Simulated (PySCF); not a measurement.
Caution: the restricted solution is unstable towards spin-unrestricted or complex orbitals, so a lower solution exists and this singlet may not be the ground state.

Delta-SCF ions had no search for a lower state. 

Species: C5H5, SMILES `C1=C[CH+]C=C1` (charge 1, multiplicity 1).

**Question.** What is the computed adiabatic electron affinity (no zero-point term), adiabatic ionisation energy (no zero-point term), LUMO, vertical electron affinity (Delta-SCF) and HOMO–LUMO gap (PBE0-D4/def2-TZVP // PBE0-D3(BJ)/def2-SVP (PySCF 2.14.0))?

**Answer.** 
```
Property                                              Value
------------------------------------------------  ---------
adiabatic electron affinity (no zero-point term)    8.75 eV
adiabatic ionisation energy (no zero-point term)   15.11 eV
LUMO                                              -10.66 eV
vertical electron affinity (Delta-SCF)              8.60 eV
HOMO–LUMO gap                                       2.35 eV
```
